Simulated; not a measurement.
Question: Pa4+, configuration [Rn] 5f1. Method: Dirac Kohn-Sham, BLYP, spin-unpolarised, spherical densities, point nucleus; open shells fill j = l - 1/2 first; computed with a radial shooting solver on a logarithmic mesh with Libxc functionals.

Spin-orbit splittings of the eigenvalues, e(l+1/2) - e(l-1/2), with zeta = 2 splitting/(2l+1) and mean radii in bohr:

| shell | occ. | splitting (eV) | zeta (eV) | <r> j=l-1/2 | <r> j=l+1/2 |
|---|---|---|---|---|---|
| 2p | 6 | 3628 | 2419 | 0.04660 | 0.05669 |
| 3p | 6 | 833.6 | 555.7 | 0.1406 | 0.1588 |
| 3d | 10 | 170.0 | 68.00 | 0.1370 | 0.1424 |
| 4p | 6 | 216.1 | 144.1 | 0.3242 | 0.3605 |
| 4d | 10 | ? | ? | 0.3579 | 0.3688 |
| 4f | 14 | 10.27 | 2.934 | 0.3596 | 0.3651 |
| 5p | 6 | 50.48 | 33.65 | 0.7108 | 0.7897 |
| 5d | 10 | 7.481 | 2.992 | 0.8880 | 0.9158 |
| 5f | 1 | 0.8479 | 0.2423 | 1.382 | 1.409 |
| 6p | 6 | 9.146 | 6.098 | 1.635 | 1.828 |

Estimate the 4d splitting.

Answer: 39.84 eV (zeta = 15.94 eV).

The run behind this took 0.2 s on one thread (processor not recorded).
